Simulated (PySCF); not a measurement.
**Partial charges of Hf(C5H4CCH)Cl3**

Species: Hf(C5H4CCH)Cl3, C7H5Cl3Hf (singlet state).
Cartesian coordinates in Å at the PBE0-D3(BJ)/def2-SVP level; atoms count from 1:
```xyz
16
C7H5Cl3Hf angstrom
Hf    -0.147    0.476   -1.464
C      0.233   -0.566    0.777
C      0.864   -1.840    0.790
C      1.397   -2.929    0.795
C     -1.170   -0.322    0.672
C     -1.368    1.075    0.637
C     -0.099    1.706    0.718
C      0.889    0.701    0.804
H      1.871   -3.893    0.796
H     -1.937   -1.092    0.616
H     -2.327    1.582    0.542
H      0.081    2.780    0.693
H      1.966    0.848    0.868
Cl     2.073    0.483   -2.246
Cl    -1.170    2.337   -2.473
Cl    -1.190   -1.380   -2.459
```

Density: PBE0/pcSseg-1 (def2-TZVP on Hf) (PySCF); schemes: Mulliken and ESP-fitted. Geometry: PBE0-D3(BJ)/def2-SVP; no solvent, vibrations or thermal averaging. Atoms past krypton carry effective core potentials; spin–orbit coupling is left out.

Task: What partial charge does each atom carry?

Result: In e:

```json
{"atom": "Hf1", "environment": "hafnium bonded to 5 C and 3 Cl", "Mulliken": "+0.908", "ESP-fitted": "+0.566"}
{"atom": "C2", "environment": "carbon bonded to 3 C and Hf", "Mulliken": "-0.334", "ESP-fitted": "+0.220"}
{"atom": "C3", "environment": "carbon bonded to 2 C", "Mulliken": "+0.554", "ESP-fitted": "-0.121"}
{"atom": "C4", "environment": "carbon bonded to C and H", "Mulliken": "-0.461", "ESP-fitted": "-0.325"}
{"atom": "C5", "environment": "carbon bonded to 2 C, Hf and H", "Mulliken": "-0.058", "ESP-fitted": "-0.187"}
{"atom": "C6", "environment": "carbon bonded to 2 C, Hf and H", "Mulliken": "-0.075", "ESP-fitted": "-0.161"}
{"atom": "C7", "environment": "carbon bonded to 2 C, Hf and H", "Mulliken": "-0.081", "ESP-fitted": "-0.182"}
{"atom": "C8", "environment": "carbon bonded to 2 C, Hf and H", "Mulliken": "-0.054", "ESP-fitted": "-0.171"}
{"atom": "H9", "environment": "hydrogen on C4", "Mulliken": "+0.067", "ESP-fitted": "+0.303"}
{"atom": "H10", "environment": "hydrogen on C5", "Mulliken": "+0.107", "ESP-fitted": "+0.182"}
{"atom": "H11", "environment": "hydrogen on C6", "Mulliken": "+0.121", "ESP-fitted": "+0.180"}
{"atom": "H12", "environment": "hydrogen on C7", "Mulliken": "+0.120", "ESP-fitted": "+0.186"}
{"atom": "H13", "environment": "hydrogen on C8", "Mulliken": "+0.107", "ESP-fitted": "+0.176"}
{"atom": "Cl14", "environment": "chlorine bonded to Hf", "Mulliken": "-0.307", "ESP-fitted": "-0.218"}
{"atom": "Cl15", "environment": "chlorine bonded to Hf", "Mulliken": "-0.309", "ESP-fitted": "-0.232"}
{"atom": "Cl16", "environment": "chlorine bonded to Hf", "Mulliken": "-0.304", "ESP-fitted": "-0.216"}
```

Mean size of the charges over all atoms: Mulliken 0.248 e, ESP-fitted 0.227 e. Each set sums to the total charge, 0, to within 0.001 e. The ESP scheme is a least-squares fit of atom-centred charges to the potential on four shells outside the van der Waals surface, with the total charge fixed. The Mulliken scheme counts on each atom the diagonal of the density matrix times the overlap matrix over that atom's basis functions.

Lowest charge. All schemes agree: Mulliken C4 (-0.461); ESP-fitted C4 (-0.325).

Highest charge. All schemes agree: Mulliken Hf1 (+0.908); ESP-fitted Hf1 (+0.566).

Task: Sum the charges by element, for elements with more than one atom.

Result: 
```csv
element,atoms,Mulliken,ESP-fitted
C,7,-0.510,-0.926
H,5,+0.522,+1.026
Cl,3,-0.920,-0.665
```

Task: How many electrons does the Mulliken scheme count on C7?

Result: Z − q = 6 − (-0.081) = 6.081.

The run behind these numbers computed NMR shieldings as well. Time: 2.2 min of wall time (with the writing of density and orbital grids); peak memory 1.5 GiB. Hardware: one thread, AMD EPYC (x86_64), no GPU, shared host.
